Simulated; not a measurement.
`[AlH2][NH][SiH2]Cl`. Total charge 0; spin multiplicity 1.

```xyz
9

Al   -1.406   -0.537    1.004
N    -0.500    0.071   -0.414
Si    1.152    0.494   -0.522
Cl    2.272   -0.951   -1.484
H    -0.622   -0.659    2.369
H    -2.932   -0.890    0.792
H    -1.009    0.124   -1.288
H     1.356    1.732   -1.309
H     1.687    0.616    0.852
```

Question: What are the harmonic wavenumbers in cm⁻¹ at PBE0-D4/def2-TZVP (finite differences of forces, unscaled)? (An estimate is asked.)

Answer: the program gave: 50, 152, 170, 258, 482, 516, 551, 579, 606, 701, 769, 799, 892, 940, 952, 1134, 1945, 1960, 2243, 2261, 3585.

Question: Is this a minimum?

Answer: Yes, all 21 modes are real.

Question: Give the ideal-gas thermochemistry at 298.15 K and 1 bar (rigid rotor, harmonic oscillator; point group C1, symmetry number 1).

Answer: Zero-point energy 128.9 kJ/mol; H(298) − E = 149.2 kJ/mol; entropy 347.0 J/(mol·K), of which translation 167.4, rotation 114.5, vibration 65.1; G(298) − E = 45.8 kJ/mol. Modes under 100 cm⁻¹ are hindered rotations or soft bends, so the harmonic entropy is rough.

Question: And at 400, 500, 600, 800 and 1000 K?

Answer: 
```tsv
T (K)	H − E (kJ/mol)	S (J/mol/K)	G − E (kJ/mol)
400	160.9	380.6	8.7
500	174.0	409.8	-30.9
600	188.4	435.9	-73.2
800	219.7	480.8	-165.0
1000	253.6	518.6	-265.0
```

Question: Rotational constants (cm⁻¹)?

Answer: 0.2994, 0.04679, 0.04372.

Wall-clock times of runs on this molecule (9 atoms): PBE0-D4/def2-TZVP relaxation, 37 s; PBE0-D4/def2-TZVP vibrational analysis, 2.3 min. They ran on 2 threads of Arm Neoverse V2. The hosts were shared with other jobs. The program was a development build.
